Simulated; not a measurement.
Reactions of `C[CH](F)[GeH3]`.

Gas-phase electronic energies from the program, PBE0-D4/def2-TZVP geometries. CCSD(T)/CBS adds triple-zeta CCSD(T) − MP2 to the extrapolated MP2 energy (def2 sets, frozen cores). This one scheme is used for every species, atoms too. For atomizations the MP2-based limit and the directly extrapolated one differ by several kJ/mol either way, and by 10 to 25 for some Ge, Se and Sn compounds, so smaller differences from it don't rank the levels. No spin–orbit coupling; open shells (•) take unrestricted orbitals. Spin–orbit coupling would lower the free atoms: a little for C, F; clearly for Ge. For Br, Ge outer-core shells are correlated without core-valence functions, so the limit isn't a true one: a few kJ/mol of doubt a bond, and 10 to 20 or more in all where bonds break to atoms. Scalar relativity is left out up to krypton. One conformer a species, not always the lowest.

(1) Order these by ΔE at CCSD(T)/CBS, lowest first. (Estimate.)
A. `C[CH](F)[GeH3]` + HBr → `C[CH]([GeH3])Br` + H–F
B. `C[CH](F)[GeH3]` → `F[CH2][GeH3]` + `[CH2]` (triplet)
C. `C[CH](F)[GeH3]` → `CCF` + `[GeH2]`
D. `C[CH](F)[GeH3]` + CH₃SH → `CSC(C)F` + GeH₄
E. `C[CH](F)[GeH3]` → 2 C• + F• + Ge• + 7 H•
F. `C[CH](F)[GeH3]` + `CC#N` → `CCC#N` + `F[CH2][GeH3]`
G. `C[CH](F)[GeH3]` + `C=CCN` → `C=CC[NH][GeH3]` + `CCF`
H. `C[CH](F)[GeH3]` + HCl → `[Cl][GeH3]` + `CCF`

Largest T1 diagnostic: 0.012, for `CC#N`.

Answers

(1) H (-1.02 eV), A (-0.50 eV), G (-0.39 eV), D (0.00 eV), F (+0.18 eV), C (+1.44 eV), B (+4.68 eV), E (+38.94 eV).

Wall times of runs on species here (2 to 14 atoms): PBE0-D4/def2-TZVP relaxation (17 runs), 0.65 to 53 s each on 2 to 4 threads, plus one NVIDIA H100 GPU for one of the runs; PBE0-D4/def2-TZVP vibrational analysis (15 runs), 1.2 s to 4.9 min each on 2 to 4 threads. They ran on various AMD EPYC, Arm Neoverse and Intel Xeon processors (where recorded). Some hosts and some GPUs were shared, and the program was a development build.
